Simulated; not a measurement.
`C[SiH2]BBr` + CH₃OH → `OCBBr` + `C[SiH3]`  (formal exchange of groups at a B–Si bond)

Calculated with an electronic-structure code (gas phase, PBE0-D4/def2-TZVP geometries, no zero-point term in ΔE). CCSD(T)/CBS is the MP2 limit (def2-TZVPP, def2-QZVPP) plus CCSD(T) − MP2 in def2-TZVPP, frozen cores. This one scheme is used for every species. Functionals use def2-TZVPP. B3LYP here is the variant with VWN-RPA as its local correlation; programs differ in this. For Br outer-core shells are correlated without core-valence functions, which leaves a few kJ/mol of doubt a bond. Scalar relativity is left out up to krypton. One conformer a species, not always the lowest.

```tsv
level	ΔE (kcal/mol)	difference from CCSD(T)/CBS
PBE-D4	-6.3	-0.3
PBE0-D4	-6.3	-0.3
B3LYP-D4	-6.7	-0.7
ωB97X-V	-6.8	-0.8
ωB97M-V	-7.9	-1.9
B2PLYP	-7.0	-1.0
PBE	-6.5	-0.5
PBE0	-6.6	-0.6
B3LYP	-7.1	-1.1
HF/def2-TZVPP	-6.6	-0.6
MP2/def2-TZVPP	-7.2	-1.2
SCS-MP2/def2-TZVPP	-6.7	-0.7
CCSD(T)/def2-TZVPP	-6.1	-0.1
MP2/def2-QZVPP	-7.1	-1.1
HF/CBS(def2)	-6.7	-0.7
MP2/CBS(def2)	-7.1	-1.1
CCSD(T)/CBS	-6.0	0
```

Largest T1 diagnostic among the species: 0.011.

CCSD(T)/CBS has its own doubt, a few kJ/mol and more with outer-core shells, so smaller differences from it don't rank the levels.

Wall times of runs on species here (6 to 10 atoms): PBE-D4/def2-TZVPP single point (4 runs), 0.75 to 3 s each on 2 to 4 threads; CCSD(T)/def2-QZVPP single point, 87 s on 2 threads. They ran on various Arm Neoverse and Intel Xeon processors (where recorded). Some hosts were shared with other jobs. The program was a development build.
